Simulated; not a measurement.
Start from `[SH][GeH2][CH](Cl)Cl` and change one atom or group to get `[AlH2][CH2]C(Cl)Cl`.

PBE0-D4/def2-TZVP geometries, multiplicity 1. Each molecule was computed in one conformer, which needn't be the lowest. `[AlH2][CH2]C(Cl)Cl` holds a close contact that its SMILES doesn't draw: Cl···Al 2.53 Å.

Scalar relativity is left out up to krypton.

```
                                        property  `[SH][GeH2][CH](Cl)Cl`
size of the dipole moment (B3LYP/def2-TZVPP) / D                    1.92
             HOMO–LUMO gap (PBE/def2-TZVPP) / eV                    4.82
               HOMO energy (PBE/def2-TZVPP) / eV                   -6.30
  size of the dipole moment (PBE/def2-TZVPP) / D                    1.81
             HOMO energy (B3LYP/def2-TZVPP) / eV                   -7.29
               LUMO energy (PBE/def2-TZVPP) / eV                   -1.48
```

Question: What does the change do to each property? (Best estimate.)

Answer: the program gave:
| property | `[AlH2][CH2]C(Cl)Cl` | shift |
| --- | --- | --- |
| size of the dipole moment (B3LYP/def2-TZVPP) / D | 1.21 | -0.71 |
| HOMO–LUMO gap (PBE/def2-TZVPP) / eV | 4.55 | -0.27 |
| HOMO energy (PBE/def2-TZVPP) / eV | -6.71 | -0.41 |
| size of the dipole moment (PBE/def2-TZVPP) / D | 1.21 | -0.60 |
| HOMO energy (B3LYP/def2-TZVPP) / eV | -7.74 | -0.45 |
| LUMO energy (PBE/def2-TZVPP) / eV | -2.16 | -0.68 |

With PBE0 the HOMO falls by 0.42 eV and the LUMO falls by 0.61 eV, so the gap narrows by about 0.19 eV. PBE moves the HOMO by -0.41 eV and ωB97M-V by -0.40 eV. Dipoles are sizes alone; their direction can turn.

B3LYP here is the variant with VWN-RPA as its local correlation; programs differ in this.

Positive LUMOs are unbound, so they and the gaps depend on the basis.

Wall-clock times of runs on species here (9 to 10 atoms): PBE0-D4/def2-TZVPP single point (2 runs), 4 to 6 s each; wB97M-V/def2-TZVPP single point (2 runs), 15 to 21 s each; PBE0-D4/def2-TZVP relaxation (2 runs), 40 to 60 s each. They ran on 4 threads of Arm Neoverse V1. The hosts were shared, and the program was a development build.
